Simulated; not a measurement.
**One elementary step**

Start structure (Si$_{2}$NH$_{8}$F, singlet), relaxed at PBE0-D4/def2-TZVP:

```tsv
atom	x (Å)	y (Å)	z (Å)
Si1	-0.6879	-0.2095	-0.9914
Si2	0.6007	-1.3987	0.5864
H3	-0.5773	-0.9341	-2.2859
H4	-2.0963	-0.2519	-0.5151
N5	-0.2020	1.4169	-1.2495
H6	0.0855	0.9008	1.9678
F7	-0.2018	1.7782	1.8500
H8	0.5719	-0.7108	1.9256
H9	0.1004	-2.7766	0.8448
H10	2.0388	-1.4682	0.2097
H11	0.5556	1.6101	-1.8843
H12	-0.1874	2.0437	-0.4582
```

The step: Si₂NH₇ ([NH2][SiH2][SiH3]) + HF → SiNH₄F ([NH2][SiH2][F]) + SiH₄; bonds formed: Si1–F7, Si2–H6; bonds broken: Si1–Si2, H6–F7. Basis: def2-TZVPP and def2-QZVPP; cores frozen in the correlated methods. Extrapolation: Hartree–Fock as exp(−7.88 √X), correlation as X^−2.97. Energies below are by CCSD(T) at an estimated basis limit (MP2 extrapolated from triple and quadruple zeta, plus CCSD(T) − MP2 in triple zeta).

Task: What are the electronic barrier and the energy of the step, from the start structure to the end structure? (An estimate is asked for; the value comes from the calculation.)

Result: The calculation gives: Barrier 1.434 eV; step energy -1.594 eV (downhill); reverse barrier, their difference, 3.028 eV. Barrier and step energy count from the start structure, the reverse barrier from the end structure.

The saddle point: One imaginary mode of 1055i cm⁻¹.
```csv
pair,start (Å),saddle (Å),end (Å)
Si1–F7,3.50,1.99,1.60
Si2–H6,2.73,1.83,1.48
Si1–Si2,2.36,2.57,4.06
H6–F7,0.93,1.18,3.12
```

Zero-point energy (harmonic, PBE0-D4): ZPE is 2.155 eV at the start and 2.086 eV at the saddle, so the barrier goes from 1.434 to 1.365 eV.

The T1 diagnostic stays at or below 0.014.

Labels in which every atom is bracketed show which atoms are joined, not bond orders.

For scale, one of the runs: CCSD(T)/def2-TZVPP, 258 basis functions, launched by `dft run in.yaml --threads 4 --pin off --events-out ev --progress --plain --max-ram 9574MiB`. The run took 2.8 min on 4 CPU threads of an Intel Xeon (shared host), with 5.7 GiB of host memory at its peak.
